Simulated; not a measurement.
Question: Charge is removed step by step from the 6s1/2 level of neutral tennessine, starting from [Rn] 5f14 6d10 7s2 7p5. Method: Dirac Kohn-Sham, PBEsol, spin-unpolarised, spherical densities, point nucleus; open shells are shared between the two j in proportion to 2j + 1; computed with a radial shooting solver on a logarithmic mesh with Libxc functionals. At the starting occupation the eigenvalue is -206.92 eV. Estimate the energy to remove one whole electron from this level, the eigenvalue at the end, and how far E(n) bends from a straight line.

Answer: Delta-SCF 215.22 eV; final eigenvalue -223.81 eV; the deviation from the straight line is -2.114 eV at 0.5 electron removed, the largest on the grid computed. Slater's transition state (half an electron removed) gives 215.15 eV. Integrating minus the eigenvalue over the occupation (Janak's theorem) gives 215.22 eV. The mean slope of the eigenvalue, de/dn, is 16.9 eV per electron.

Cost: 5 timed runs behind this took 0.22 to 0.23 s of wall time each (median 0.23 s), on one thread (processor not recorded).
